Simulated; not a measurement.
Dynamic dipole polarisability and lines of the mendelevium ion Md23+, [Xe] 4f14 5d10. Calculated with a radial shooting solver on a logarithmic mesh with Libxc functionals: scalar-relativistic Kohn-Sham, LDA (Slater exchange, VWN5 correlation), spin-polarised, spherical densities, finite nucleus; Fermi nuclear charge, rms radius of each element as measured or else 0.836 A^(1/3) + 0.57 fm. Time-dependent linear response with the Hartree and adiabatic LDA kernel, continuum included through the Sternheimer equations, no spin-orbit coupling, so fine structure and intercombination lines are absent. Lines are the poles of the dipole polarisability below minus the highest occupied eigenvalue, found on a grid refined at the orbital gaps; the lowest seven at most are given, and weak or close lines can be missed. The first line takes the name of the lowest orbital gap if no other gap lies below it; otherwise a line is named after a gap within 0.6 % of it, if that gap stands alone.

photon energy (eV),alpha (bohr^3)
0,0.2627
32.063,0.2692
96.188,0.3371
160.31,0.7521
224.44,-1.004
288.56,-0.08922
352.69,-0.08509
416.82,-0.04727
480.94,-0.02120
545.07,-0.01908
609.19,-0.01230

Lines (eV, oscillator strength): 191.90 (6.461 nm, 5d-5f), f = 9.24; 216.34 (5.731 nm, unassigned), f = 2.64; 310.19 (3.997 nm, 5p-6s), f = 1.42; 356.24 (3.480 nm, unassigned), f = 0.0388; 375.41 (3.303 nm, 5d-7p), f = 0.348; 449.66 (2.757 nm, unassigned), f = 0.279; 459.56 (2.698 nm, unassigned), f = 0.135. Higher lines, where found, are left out when the end of the mesh affects them. Those listed give 92 % of the static polarisability (sum of f/w^2). Orbital energy gaps for comparison: 5d-5f 159.66 eV; 5d-6p 213.96 eV; 5p-6s 308.43 eV; 5d-6f 353.03 eV; 5d-7p 374.67 eV.

Time and hardware: the calculation behind this took 25 s of wall time on one thread (processor not recorded).
